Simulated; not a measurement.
Cu(NCMe)(OH) (C₂H₄CuNO). Charge 0, multiplicity 1. Geometry r2SCAN-D4/def2-SVP, basis def2-TZVP.

```csv
run,HOMO (eV),LUMO (eV)
A,-5.37,-1.11
B,-8.14,1.26
C,-8.14,1.49
D,-5.78,-0.73
E,-7.15,0.32
F,-5.57,-0.98
```

B3LYP takes the VWN-RPA correlation. HSE06 is defined as in plane-wave codes, on full-range PBE exchange.

The runs used B3LYP, BHLYP, HSE06, PBE0, ωB97M-V, ωB97X-V. Estimate which is which.

A HSE06 (range-separated); B ωB97M-V (range-separated); C ωB97X-V (range-separated); D PBE0 (25 % exact exchange); E BHLYP (50 % exact exchange); F B3LYP (20 % exact exchange). Exact exchange lowers occupied and raises empty levels; among semilocal functionals meta-GGAs tend to open the gap a little, and such runs are hard to tell apart. The gap grows from 4.26 eV (HSE06) to 9.63 eV (ωB97X-V).

Timing: 6 timed runs behind this (inputs of 9 atoms) took 1.4 to 4.1 s of wall time each (median 1.5 s), on 4 threads of Intel Xeon 6975P-C. The hosts were shared, and the program was a development build.
